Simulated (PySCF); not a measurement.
Isomers of C4H14FNSi2, mass 151.065 u with the commonest isotopes. Method: PBE0/pcSseg-1 in PySCF (dipole) on a GFN2-xTB geometry, gas phase. One conformer each, none proved a minimum here; rigid rotors.

Task: Order these by radius of gyration √(Σ m r²/M), smallest first.
A. `[CH3:1][C@H:2]([NH2:3])[CH2:4][SiH2:5][SiH2:6][CH2:7][F:8]` with C1–C2–N3–H 62° and -56°, C1–C2–C4–Si5 -179°, C2–C4–Si5–Si6 -52°, C4–Si5–Si6–C7 95°, Si5–Si6–C7–F8 45°
B. `[CH3:1][NH:2][CH2:3][C@@H:4]([SiH3:5])[Si@H:6]([CH3:7])[F:8]` with C1–N2–C3–C4 85°, N2–C3–C4–Si5 35°, C3–C4–Si6–C7 53°
C. `[CH3:1][CH2:2][Si@@H:3]([CH2:4][F:5])[CH2:6][NH:7][SiH3:8]` with C1–C2–Si3–C4 179°, C2–Si3–C4–F5 173°, C2–Si3–C6–N7 175°, Si3–C6–N7–Si8 -156°
D. `[CH3:1][SiH2:2][CH2:3][C@H:4]([CH2:5][F:6])[SiH2:7][NH2:8]` with C1–Si2–C3–C4 -169°, Si2–C3–C4–C5 -69°, C3–C4–C5–F6 177°, C3–C4–Si7–N8 -58°, C4–Si7–N8–H -51° and 174°

Result: B (2.285 Å), A (2.331 Å), D (2.523 Å), C (2.552 Å).

Task: Order these by out-of-plane moment Σ m c² = (Ia + Ib − Ic)/2, smallest first.
A. `[CH3:1][NH:2][CH2:3][C@@H:4]([SiH3:5])[Si@H:6]([CH3:7])[F:8]` with C1–N2–C3–C4 85°, N2–C3–C4–Si5 35°, C3–C4–Si6–C7 53°
B. `[CH3:1][CH2:2][Si@@H:3]([CH2:4][F:5])[CH2:6][NH:7][SiH3:8]` with C1–C2–Si3–C4 179°, C2–Si3–C4–F5 173°, C2–Si3–C6–N7 175°, Si3–C6–N7–Si8 -156°
C. `[CH3:1][NH:2][C:3]([CH3:4])([CH3:5])[SiH2:6][SiH2:7][F:8]` with C1–N2–C3–C4 -51°, N2–C3–Si6–Si7 35°, C3–Si6–Si7–F8 167°
D. `[CH3:1][C@H:2]([NH2:3])[CH2:4][SiH2:5][SiH2:6][CH2:7][F:8]` with C1–C2–N3–H 62° and -56°, C1–C2–C4–Si5 -179°, C2–C4–Si5–Si6 -52°, C4–Si5–Si6–C7 95°, Si5–Si6–C7–F8 45°
E. `[CH3:1][SiH2:2][CH2:3][C@H:4]([CH2:5][F:6])[SiH2:7][NH2:8]` with C1–Si2–C3–C4 -169°, Si2–C3–C4–C5 -69°, C3–C4–C5–F6 177°, C3–C4–Si7–N8 -58°, C4–Si7–N8–H -51° and 174°

Result: B (21.46 u·Å²), E (27.64 u·Å²), A (59.78 u·Å²), C (84.15 u·Å²), D (85.50 u·Å²).

Task: Order these by dipole moment, smallest first.
A. `[CH3:1][C@H:2]([NH2:3])[CH2:4][SiH2:5][SiH2:6][CH2:7][F:8]` with C1–C2–N3–H 62° and -56°, C1–C2–C4–Si5 -179°, C2–C4–Si5–Si6 -52°, C4–Si5–Si6–C7 95°, Si5–Si6–C7–F8 45°
B. `[CH3:1][SiH2:2][CH2:3][C@H:4]([CH2:5][F:6])[SiH2:7][NH2:8]` with C1–Si2–C3–C4 -169°, Si2–C3–C4–C5 -69°, C3–C4–C5–F6 177°, C3–C4–Si7–N8 -58°, C4–Si7–N8–H -51° and 174°
C. `[CH3:1][NH:2][CH2:3][C@@H:4]([SiH3:5])[Si@H:6]([CH3:7])[F:8]` with C1–N2–C3–C4 85°, N2–C3–C4–Si5 35°, C3–C4–Si6–C7 53°
D. `[CH3:1][CH2:2][Si@@H:3]([CH2:4][F:5])[CH2:6][NH:7][SiH3:8]` with C1–C2–Si3–C4 179°, C2–Si3–C4–F5 173°, C2–Si3–C6–N7 175°, Si3–C6–N7–Si8 -156°
E. `[CH3:1][N:2]([CH3:3])[Si@H:4]([SiH3:5])[CH2:6][CH2:7][F:8]` with C1–N2–Si4–Si5 75°, N2–Si4–C6–C7 -158°, Si4–C6–C7–F8 -56°

Result: B (2.15 D), E (2.39 D), D (2.70 D), C (3.60 D), A (4.09 D).

```csv
SMILES,point group,Ia (u·Å²),Ib (u·Å²),Ic (u·Å²),κ,μa (D),μb (D),μc (D)
C[C@H](N)C[SiH2][SiH2]CF,C1,260.36,645.62,734.98,-0.85,3.34,1.96,1.32
CNC[C@@H]([SiH3])[Si@H](C)F,C1,250.41,597.97,728.82,-0.77,1.40,3.27,0.58
CNC(C)(C)[SiH2][SiH2]F,C1,232.43,627.66,691.79,-0.90,3.61,0.68,0.43
C[SiH2]C[C@H](CF)[SiH2]N,C1,301.06,688.29,934.08,-0.66,0.86,1.97,0.07
CC[Si@@H](CF)CN[SiH3],C1,330.43,674.84,962.36,-0.55,2.38,0.74,1.03
CN(C)[Si@H]([SiH3])CCF,C1,283.69,568.82,733.42,-0.63,1.26,2.00,0.36
```

Time and hardware: 6 timed runs behind this (PBE0/pcSseg-1 NMR shielding; inputs of 22 atoms) needed 33 to 93 s of wall time each (median 47 s), on one thread of various Arm Neoverse processors. The hosts were shared with other jobs.
